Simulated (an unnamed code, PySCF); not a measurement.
CH4Si (SMILES C[SiH]), singlet, geometry from GFN2-xTB, with bond 2-1 at 2.4 times its length. Base run: CASSCF(4,5)/STO-3G in PySCF.

PySCF was given this input:
```python
from pyscf import gto, scf, mcscf
import numpy

mol = gto.Mole()
mol.atom = '''
    Si   -0.43645331   -0.36977585    0.50433177
    H    -2.89575911   -1.23448119   -1.97116589
    C     0.75878142    0.58965571   -0.64468426
    H     1.62615502    0.97194639   -0.10888921
    H     0.26247842    1.44353751   -1.10748186
    H     1.13018851   -0.04648645   -1.44904261
'''
mol.basis = 'sto-3g'
mol.verbose = 4
mol.build()

mf = scf.RHF(mol)
mf.kernel()
mc = mcscf.CASSCF(mf, 5, 4)
mc.fix_spin_(ss=0.0)
mc.kernel()
occ = numpy.linalg.eigvalsh(mc.fcisolver.make_rdm1(mc.ci, mc.ncas, mc.nelecas))[::-1]
ss = mc.fcisolver.spin_square(mc.ci, mc.ncas, mc.nelecas)[0]
print('natural occupations', occ.round(4), ' <S^2>', round(ss, 4))
```

Programs used: unnamed code, PySCF; a row that names a program was run with it.

Each row names what was changed in the base input (with any setting that the change needs).

```
change                                  ΔE vs base (kcal/mol)       natural occupations  <S^2> of the state        outcome
--------------------------------------  ---------------------  ------------------------  ------------------  -------------
base                                                    0.000  1.97 1.00 1.00 0.03 0.00                0.00      converged
active space = 4 electrons, 4 orbitals                  0.307       1.96 1.12 0.88 0.04                0.00      converged
active space = 2 electrons, 2 orbitals                   8.71                 1.12 0.88                0.00      converged
active space = 6 electrons, 7 orbitals                      -                         -                   -  not converged
state_average = 2 states                               -0.544                         -                   -      converged
active space = 2 electrons, 4 orbitals                   8.71       1.12 0.88 0.00 0.00                0.00      converged
conv_tol = 1e-5                                         0.001  1.97 1.00 1.00 0.03 0.00                0.00      converged
start = MP2 natural orbitals                            -0.82  1.97 1.12 0.88 0.03 0.00                0.00      converged
code = unnamed                                           -1.53                         -                   -      converged
correction = SC-NEVPT2                                    [?]  1.97 1.00 1.00 0.03 0.00                0.00      converged
solver = newton                                         0.000  1.97 1.00 1.00 0.03 0.00                0.00      converged
```

Problem. One entry is withheld; supply it.

Solution. 
- correction = SC-NEVPT2, ΔE vs base (kcal/mol): -39.11

Active orbitals are taken around the Fermi level unless the row says otherwise; CASSCF can end in different local minima, and two programs can end on different orbitals. Here the base run ended on a higher solution, an open-shell singlet with occupations 1.00 and 1.00: the MP2 start and the unnamed code both reach lower energies with the same size of active space. The SC-NEVPT2 correction is for the base's solution. State-averaged rows give the lowest state.
